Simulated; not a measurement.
Someone meant to run B3LYP/def2-SV(P) on C2H9InN (SMILES [CH3][In+]([CH3])<-[NH3]), charge +1, singlet, geometry from GFN2-xTB (such geometries of metal compounds can be far from the true shape) (core potentials on In).

The input:
Input:
```yaml
crystal:
  periodic: [false, false, false]
  atoms:
    - {symbol: In, position_ang: [0.01029216, 0.25808808, 0.06989038]}
    - {symbol: C, position_ang: [1.73797640, 0.84692082, -1.26039157]}
    - {symbol: H, position_ang: [2.61736320, 0.31016744, -0.90906612]}
    - {symbol: H, position_ang: [1.88244548, 1.92293075, -1.18576466]}
    - {symbol: H, position_ang: [1.47689291, 0.55587623, -2.27634374]}
    - {symbol: C, position_ang: [-1.69717134, 0.22996896, 1.54824413]}
    - {symbol: H, position_ang: [-2.56637048, -0.17166069, 1.03031352]}
    - {symbol: H, position_ang: [-1.87885657, 1.24785044, 1.88771495]}
    - {symbol: H, position_ang: [-1.40043788, -0.41034404, 2.37695452]}
    - {symbol: N, position_ang: [-0.08325956, -2.14434856, -0.57701847]}
    - {symbol: H, position_ang: [-0.74633417, -2.31444460, -1.33208764]}
    - {symbol: H, position_ang: [-0.36877472, -2.74357612, 0.19645205]}
    - {symbol: H, position_ang: [0.81774317, -2.49401433, -0.90078781]}
basis:
  gaussian:
    orbitals: def2-SV_P_.json
hamiltonian:
  xc: b3lyp
total_charge: 1
magnetization: {spin_polarized: true, initial_magnetization: 2}
```
The basis file holds def2-SV(P) in the JSON format of the Basis Set Exchange.

The log (banner, timings and long lists left out):

```
Functional definition: B3LYP
1055 factors; integrals over basis functions are off by at most 4.5e-4 eV
mean field evaluation 1: about -8852.0830 eV, gradient 6.7e1 eV
mean field evaluation 2: about -8828.9652 eV, gradient 8.9e1 eV
mean field evaluation 4: about -8872.7891 eV, gradient 7.3e0 eV
mean field evaluation 8: about -8873.2512 eV, gradient 1.3e-1 eV
mean field evaluation 16: about -8873.2514 eV, gradient 2.4e-4 eV
mean field evaluation 32: about -8873.0931 eV, gradient 8.1e-1 eV
mean field -8873.25142554 eV, -326.0859753826 hartree, gradient 2.4e-5 eV, S^2 2.004837; 3 other end points of the search recorded, 0 dependent functions left out
reference -8873.25170311 eV, -326.0859855833 hartree; 25, 23 occupied and 61, 63 virtual orbitals, 1055 factors
Total energy: -8873.25170311 eV, -326.0859855833 hartree
```

### Question
Why isn't this the intended calculation, and what should change?

### Answer
2 unpaired electrons were typed, another state of the same parity. The run ends without an error, but with the wrong result: -326.08599 Eh against -326.23445 Eh for the correct input (93.2 kcal/mol). Signs: <S^2> 2.00 in place of 0.00. Mend: 0.
```diff
 total_charge: 1
-magnetization: {spin_polarized: true, initial_magnetization: 2}
```
